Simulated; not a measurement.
Species: neutral meitnerium. Configuration: [Rn] 5f14 6d7 7s2 (a chosen configuration; the ground configuration is not known).

Method: Dirac Kohn-Sham, AM05, spin-unpolarised, spherical densities, point nucleus; open shells fill j = l - 1/2 first; computed with a radial shooting solver on a logarithmic mesh with Libxc functionals.

Energy parts (eV):
total: -1198601.77
kinetic: 1692208.34
electron-nucleus: -3304298.54
Hartree: 431095.94
exchange-correlation: -17607.52

Orbitals (lengths in bohr, moments of r in powers of bohr; r(max) is where P^2 peaks):
[
 {"orbital": "1s1/2", "occ.": "2", "eigenvalue (eV)": "-178814.5", "<r^2>": "0.0001532", "r(max)": "0.005609", "small-component weight": "1.94e-01"},
 {"orbital": "2s1/2", "occ.": "2", "eigenvalue (eV)": "-35852.63", "<r^2>": "0.002192", "r(max)": "0.03631", "small-component weight": "4.76e-02"},
 {"orbital": "2p1/2", "occ.": "2", "eigenvalue (eV)": "-34700.36", "<r^2>": "0.001440", "r(max)": "0.02421", "small-component weight": "4.77e-02"},
 {"orbital": "2p3/2", "occ.": "4", "eigenvalue (eV)": "-25374.28", "<r^2>": "0.002593", "r(max)": "0.03573", "small-component weight": "3.66e-02"},
 {"orbital": "3s1/2", "occ.": "2", "eigenvalue (eV)": "-9518.680", "<r^2>": "0.01446", "r(max)": "0.1043", "small-component weight": "1.66e-02"},
 {"orbital": "3p1/2", "occ.": "2", "eigenvalue (eV)": "-9007.310", "<r^2>": "0.01275", "r(max)": "0.09540", "small-component weight": "1.66e-02"},
 {"orbital": "3p3/2", "occ.": "4", "eigenvalue (eV)": "-6765.417", "<r^2>": "0.01875", "r(max)": "0.1178", "small-component weight": "1.33e-02"},
 {"orbital": "3d3/2", "occ.": "4", "eigenvalue (eV)": "-6035.695", "<r^2>": "0.01376", "r(max)": "0.08924", "small-component weight": "1.32e-02"},
 {"orbital": "3d5/2", "occ.": "6", "eigenvalue (eV)": "-5641.256", "<r^2>": "0.01528", "r(max)": "0.09478", "small-component weight": "1.25e-02"},
 {"orbital": "4s1/2", "occ.": "2", "eigenvalue (eV)": "-2668.637", "<r^2>": "0.06527", "r(max)": "0.2311", "small-component weight": "6.42e-03"},
 {"orbital": "4p1/2", "occ.": "2", "eigenvalue (eV)": "-2430.115", "<r^2>": "0.06383", "r(max)": "0.2261", "small-component weight": "6.31e-03"},
 {"orbital": "4p3/2", "occ.": "4", "eigenvalue (eV)": "-1798.356", "<r^2>": "0.08836", "r(max)": "0.2675", "small-component weight": "5.03e-03"},
 {"orbital": "4d3/2", "occ.": "4", "eigenvalue (eV)": "-1446.813", "<r^2>": "0.08430", "r(max)": "0.2535", "small-component weight": "4.81e-03"},
 {"orbital": "4d5/2", "occ.": "6", "eigenvalue (eV)": "-1342.389", "<r^2>": "0.09135", "r(max)": "0.2642", "small-component weight": "4.54e-03"},
 {"orbital": "4f5/2", "occ.": "6", "eigenvalue (eV)": "-879.7918", "<r^2>": "0.07910", "r(max)": "0.2167", "small-component weight": "4.19e-03"},
 {"orbital": "4f7/2", "occ.": "8", "eigenvalue (eV)": "-849.4252", "<r^2>": "0.08223", "r(max)": "0.2213", "small-component weight": "4.08e-03"},
 {"orbital": "5s1/2", "occ.": "2", "eigenvalue (eV)": "-668.1633", "<r^2>": "0.2554", "r(max)": "0.4623", "small-component weight": "2.39e-03"},
 {"orbital": "5p1/2", "occ.": "2", "eigenvalue (eV)": "-565.2318", "<r^2>": "0.2677", "r(max)": "0.4687", "small-component weight": "2.27e-03"},
 {"orbital": "5p3/2", "occ.": "4", "eigenvalue (eV)": "-387.9744", "<r^2>": "0.3691", "r(max)": "0.5478", "small-component weight": "1.76e-03"},
 {"orbital": "5d3/2", "occ.": "4", "eigenvalue (eV)": "-243.7922", "<r^2>": "0.4235", "r(max)": "0.5691", "small-component weight": "1.52e-03"},
 {"orbital": "5d5/2", "occ.": "6", "eigenvalue (eV)": "-218.4810", "<r^2>": "0.4608", "r(max)": "0.5920", "small-component weight": "1.41e-03"},
 {"orbital": "5f5/2", "occ.": "6", "eigenvalue (eV)": "-51.2671", "<r^2>": "0.6928", "r(max)": "0.6497", "small-component weight": "9.68e-04"},
 {"orbital": "5f7/2", "occ.": "8", "eigenvalue (eV)": "-46.3517", "<r^2>": "0.7297", "r(max)": "0.6632", "small-component weight": "9.26e-04"},
 {"orbital": "6s1/2", "occ.": "2", "eigenvalue (eV)": "-111.7480", "<r^2>": "1.113", "r(max)": "0.9313", "small-component weight": "6.66e-04"},
 {"orbital": "6p1/2", "occ.": "2", "eigenvalue (eV)": "-76.9696", "<r^2>": "1.308", "r(max)": "0.9873", "small-component weight": "5.68e-04"},
 {"orbital": "6p3/2", "occ.": "4", "eigenvalue (eV)": "-43.2732", "<r^2>": "1.990", "r(max)": "1.190", "small-component weight": "3.77e-04"},
 {"orbital": "6d3/2", "occ.": "4", "eigenvalue (eV)": "-7.0098", "<r^2>": "4.246", "r(max)": "1.488", "small-component weight": "1.85e-04"},
 {"orbital": "6d5/2", "occ.": "3", "eigenvalue (eV)": "-4.8194", "<r^2>": "5.199", "r(max)": "1.591", "small-component weight": "1.53e-04"},
 {"orbital": "7s1/2", "occ.": "2", "eigenvalue (eV)": "-8.0721", "<r^2>": "8.194", "r(max)": "2.272", "small-component weight": "8.69e-05"},
 {"orbital": "7p1/2", "occ.": "0", "eigenvalue (eV)": "-2.3723", "<r^2>": "15.69", "r(max)": "2.833", "small-component weight": "4.43e-05"}
]

The highest occupied level is 6d5/2 at -4.819 eV. Summed over all electrons, <r^2> = 81.67 bohr^2, which gives a Langevin (diamagnetic) susceptibility term of -64.7 x 10^-6 cm^3/mol. The density falls to 0.001 e/bohr^3 at r = 4.53 bohr.

Timing: the run behind this needed 0.34 s of wall time on one thread (processor not recorded).
